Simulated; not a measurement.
Values are calculated unless marked as measured or tabulated.
Neutral darmstadtium inside a hard spherical wall (all orbitals vanish at R), configuration held at [Rn] 5f14 6d9 7s1 and not refilled when levels cross. Level of theory: scalar-relativistic Kohn-Sham, LDA (Slater exchange, Perdew-Wang correlation), spin-polarised, spherical densities, point nucleus; open shells are filled with parallel spins first (spin-orbit coupling, left out, can overturn this in heavy ions) (a radial shooting solver on a logarithmic mesh with Libxc functionals). Eigenvalues in eV for spin up, with the zero of energy where the potential of the charges vanishes at infinity; a dash marks a level that is unbound or too diffuse for the functional's potential to be trusted. A positive occupied level is held by the wall or, in an anion where self-interaction has pushed it up, behind a barrier. The pressure on the wall is -dE/dV.

R (bohr)  E (hartree)  kinetic (hartree)    e(5f)    e(6p)   e(7s)   e(6d)  e(7p, empty)  e(7d, empty)  pressure (GPa)
free      -44780.0044          59283.177  -55.787  -53.158  -8.752  -6.273        -1.130             -               0
20        -44780.0044          59283.177  -55.787  -53.158  -8.752  -6.273        -1.130         0.963        < 0.0001
15        -44780.0044          59283.177  -55.787  -53.158  -8.752  -6.273        -1.125         1.519        < 0.0001
10        -44780.0043          59283.178  -55.780  -53.151  -8.747  -6.267        -1.021         3.069         0.00213
6         -44779.9843          59283.339  -55.049  -52.451  -8.165  -5.651         0.909        10.133            1.92
4         -44779.5791          59285.574  -49.203  -47.098  -2.432  -0.667        11.995        32.748             100
3         -44777.6390          59294.308  -36.162  -35.815  15.328  11.831        41.279        78.283            1140
2         -44759.9307          59367.361   12.840   10.141  121.85  73.181        189.57        265.95           29600

Timing: 8 timed runs behind this took 0.41 to 0.48 s of wall time each (median 0.44 s), on one thread (processor not recorded).
